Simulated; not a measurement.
The holmium ion Ho3+, configuration [Xe] 4f10.

All-electron calculation, Dirac Kohn-Sham, PW91, spin-unpolarised, spherical densities, finite nucleus; open shells fill j = l - 1/2 first; Fermi nuclear charge, rms radius 5.2022 fm. Program: a radial shooting solver on a logarithmic mesh with Libxc functionals.

Energy parts (hartree):
total: -12627.1152
kinetic: 13891.2309
electron-nucleus: -31110.1579
Hartree: 4864.0091
exchange-correlation: -272.1974

Orbitals (lengths in bohr, moments of r in powers of bohr; <r^-3> diverges for s and p1/2; r(max) is where P^2 peaks; r(90%) holds 90 % of the orbital's charge):
1s1/2: occ. 2; eigenvalue (hartree) -2038.150; r(max) 0.01311; r(90%) 0.0376; <r^2> 0.0005883; small-component weight 6.27e-02
2s1/2: occ. 2; eigenvalue (hartree) -341.7407; r(max) 0.07479; r(90%) 0.136; <r^2> 0.009111; small-component weight 1.40e-02
2p1/2: occ. 2; eigenvalue (hartree) -325.3693; r(max) 0.05624; r(90%) 0.120; <r^2> 0.006581; small-component weight 1.40e-02
2p3/2: occ. 4; eigenvalue (hartree) -293.8702; r(max) 0.06236; r(90%) 0.130; <r^2> 0.007804; <r^-3> 11590; small-component weight 1.29e-02
3s1/2: occ. 2; eigenvalue (hartree) -77.27584; r(max) 0.2115; r(90%) 0.337; <r^2> 0.06030; small-component weight 4.48e-03
3p1/2: occ. 2; eigenvalue (hartree) -70.10215; r(max) 0.1990; r(90%) 0.329; <r^2> 0.05588; small-component weight 4.43e-03
3p3/2: occ. 4; eigenvalue (hartree) -63.52419; r(max) 0.2118; r(90%) 0.348; <r^2> 0.06278; <r^-3> 2509; small-component weight 4.11e-03
3d3/2: occ. 4; eigenvalue (hartree) -51.20431; r(max) 0.1675; r(90%) 0.320; <r^2> 0.04961; <r^-3> 425.8; small-component weight 3.99e-03
3d5/2: occ. 6; eigenvalue (hartree) -49.76726; r(max) 0.1711; r(90%) 0.326; <r^2> 0.05153; <r^-3> 373.8; small-component weight 3.90e-03
4s1/2: occ. 2; eigenvalue (hartree) -16.23622; r(max) 0.4841; r(90%) 0.745; <r^2> 0.3036; small-component weight 1.44e-03
4p1/2: occ. 2; eigenvalue (hartree) -13.38522; r(max) 0.4867; r(90%) 0.769; <r^2> 0.3175; small-component weight 1.36e-03
4p3/2: occ. 4; eigenvalue (hartree) -11.90528; r(max) 0.5139; r(90%) 0.813; <r^2> 0.3554; <r^-3> 565.2; small-component weight 1.24e-03
4d3/2: occ. 4; eigenvalue (hartree) -7.20576; r(max) 0.5176; r(90%) 0.885; <r^2> 0.4021; <r^-3> 82.07; small-component weight 1.07e-03
4d5/2: occ. 6; eigenvalue (hartree) -6.93648; r(max) 0.5264; r(90%) 0.901; <r^2> 0.4170; <r^-3> 70.87; small-component weight 1.04e-03
5s1/2: occ. 2; eigenvalue (hartree) -2.94193; r(max) 1.125; r(90%) 1.80; <r^2> 1.761; small-component weight 3.05e-04
5p1/2: occ. 2; eigenvalue (hartree) -2.14776; r(max) 1.222; r(90%) 2.03; <r^2> 2.193; small-component weight 2.46e-04
5p3/2: occ. 4; eigenvalue (hartree) -1.94508; r(max) 1.301; r(90%) 2.17; <r^2> 2.494; <r^-3> 76.42; small-component weight 2.17e-04
4f5/2: occ. 6; eigenvalue (hartree) -1.30859; r(max) 0.5170; r(90%) 1.33; <r^2> 0.7905; <r^-3> 10.68; small-component weight 6.39e-04
4f7/2: occ. 4; eigenvalue (hartree) -1.27010; r(max) 0.5221; r(90%) 1.36; <r^2> 0.8177; <r^-3> 10.24; small-component weight 6.26e-04

The highest occupied level is 4f7/2 at -34.561 eV. The density falls to 0.001 e/bohr^3 at r = 3.17 bohr. The electron density at the nucleus is 8.054e+05 e/bohr^3. Summed over all electrons, <r^2> = 33.72 bohr^2, which gives a Langevin (diamagnetic) susceptibility term of -26.7 x 10^-6 cm^3/mol.

Cost: the run behind this took 0.14 s (wall time) on one thread (processor not recorded).
